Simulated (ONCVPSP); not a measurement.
## U ONCV: all-electron and pseudo phase curves

| Property | Result |
| --- | --- |
| Element | uranium (U) |
| Generator | ONCVPSP 4.0.1 |
| Type | optimised norm-conserving Vanderbilt (ONCV) |
| Functional | PBE |
| Relativity | fully relativistic |
| Frozen core | [Xe] 4f14 5d10 |
| Valence charge | 14 |
| Reference configuration | 5f2.5 6s2 6p6 6d1.5 7s2 |
| Partial waves | 6s+7s: rc 2.70 bohr, ncon 4, nbas 8, qcut 4.6 1/bohr, 2 projectors; 6p: rc 2.25 bohr, ncon 4, nbas 7, qcut 5.4 1/bohr, 2 projectors, debl 2.4 Ha; 6d: rc 4.00 bohr, ncon 4, nbas 9, qcut 4 1/bohr, 2 projectors, debl 2.5 Ha; 5f: rc 1.30 bohr, ncon 4, nbas 9, qcut 9 1/bohr, local |
| Local potential | the f channel |
| Core correction | polynomial model core, fcfact 0.5 |

Open shells are filled in proportion to 2j + 1.

The phase is arctan(r·R′/R) of the radial function R(r), unwrapped; energies in Ha, scanned from -3 to 5 Ha. A pole is an energy at which the radial function vanishes at the test radius. The pseudo phase is shifted by a multiple of π to meet the all-electron one at the reference energy, and phase errors are pseudo minus all-electron; the curves can meet again beyond the range given. Levels narrower than the energy grid can be missing from the lists of poles. Where the grid stepped over a known ghost or core level, its pole and its step of π were put in at the level’s energy.

Question: For each channel, where are the poles, and over which energies does the pseudopotential scatter like the atom?

Answer:

```csv
channel,radius (bohr),reference energy (Ha),"poles, all-electron","poles, pseudo",unbroken range about the reference energy with phases within 0.05 rad,phase error 1 Ha above the reference energy (rad)
s,2.74,-0.16,"-1.73, 1.88","-1.73, 1.76, 3.59",below 2.3,-0.003
p3/2,2.29,-0.81,-0.05,"-1.06, -0.05",above -1.0,+0.000
p1/2,2.29,-1.14,"-0.68, 4.79","-0.68, 4.78",below 0.6,-0.001
d5/2,4.07,-0.09,"0.05, 1.47, 3.76","0.05, 1.47, 3.03, 3.81",below 3.0,+0.001
d3/2,4.07,-0.11,"0.01, 1.41, 3.67","0.01, 1.42, 3.73",below 4.6,+0.005
f7/2,1.32,-0.16,2.43,2.56,below 4.6,-0.003
f5/2,1.32,-0.19,2.31,2.56,below 4.1,+0.015
```

Note: ghosts flagged at negative energy: s at -283.9 eV, p3/2 at -28.9 eV; GHOST(+) flagged for p1/2 at 17.8 eV, d5/2 at 82.2 eV, d3/2 at 115.9 eV. A true bound ghost makes a file unfit for plane-wave use. The potential misses its own reference levels by up to 0.5 eV.

Phases in the d3/2 channel:

```
E (Ha)  all-electron  pseudo
 -2.98         1.457   1.457
 -2.76         1.452   1.452
 -2.54         1.446   1.446
 -2.32         1.440   1.440
 -2.10         1.432   1.432
 -1.88         1.422   1.422
 -1.66         1.411   1.411
 -1.44         1.396   1.396
 -1.22         1.376   1.377
 -1.00         1.349   1.349
 -0.78         1.305   1.306
 -0.56         1.222   1.222
 -0.34         0.947   0.947
 -0.12        -1.149  -1.149
  0.10        -1.699  -1.698
  0.32        -2.041  -2.033
  0.54        -3.464  -3.420
  0.76        -4.377  -4.367
  0.98        -4.569  -4.565
  1.20        -4.656  -4.653
  1.42        -4.714  -4.712
  1.64        -4.768  -4.766
  1.86        -4.835  -4.834
  2.08        -4.968  -4.966
  2.30        -5.604  -5.602
  2.52        -7.387  -7.386
  2.74        -7.661  -7.659
  2.96        -7.747  -7.745
  3.18        -7.792  -7.790
  3.40        -7.823  -7.820
  3.62        -7.848  -7.844
  3.84        -7.872  -7.865
  4.06        -7.897  -7.887
  4.28        -7.928  -7.911
  4.50        -7.977  -7.944
  4.72        -8.082  -7.997
  4.94        -8.562  -8.116
```

The phases are scanned on a grid, which can step over a narrow ghost, so a range of agreement may be shorter than given.

The ONCVPSP run behind this took 9.8 s on one thread (processor not recorded).
